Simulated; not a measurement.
Am35+, configuration [Kr] 4d10 4f14 (the NIST ground configuration). Method: scalar-relativistic Kohn-Sham, PBEsol, spin-polarised, spherical densities, finite nucleus; Fermi nuclear charge, rms radius 5.9048 fm; computed with a radial shooting solver on a logarithmic mesh with Libxc functionals.

Unscreened Slater integrals over Kohn-Sham orbitals (cm^-1). They are taken over the spin-up orbitals. Empty in this configuration: 5s.

integral,value
"F0(4f,4f)",623650
"F2(4f,4f)",327040
"F4(4f,4f)",212530
"F6(4f,4f)",155200
"F0(4f,4d)",603270
"F2(4f,4d)",301230
"F4(4f,4d)",195650
"G1(4f,4d)",322240
"G3(4f,4d)",217560
"G5(4f,4d)",158400
"F0(4f,4p)",610870
"F2(4f,4p)",309550
"G2(4f,4p)",255300
"G4(4f,4p)",184310
"F0(4f,4s)",634730
"G3(4f,4s)",230940
"F0(4f,5s)",413340
"G3(4f,5s)",48216
"F0(4d,4d)",593540
"F2(4d,4d)",303110
"F4(4d,4d)",205300
"F0(4d,4p)",600010
"F2(4d,4p)",308300
"G1(4d,4p)",387420
"G3(4d,4p)",246150
"F0(4d,4s)",620650
"G2(4d,4s)",308670
"F0(4d,5s)",410280
"G2(4d,5s)",50336
"F0(4p,4p)",608000
"F2(4p,4p)",317250
"F0(4p,4s)",629090
"G1(4p,4s)",420320
"F0(4p,5s)",412400
"G1(4p,5s)",41797
"F0(4s,4s)",653530
"F0(4s,5s)",418330
"G0(4s,5s)",29518
"F0(5s,5s)",345690

Timing: the calculation behind this took 0.18 s of wall time on one thread (processor not recorded).
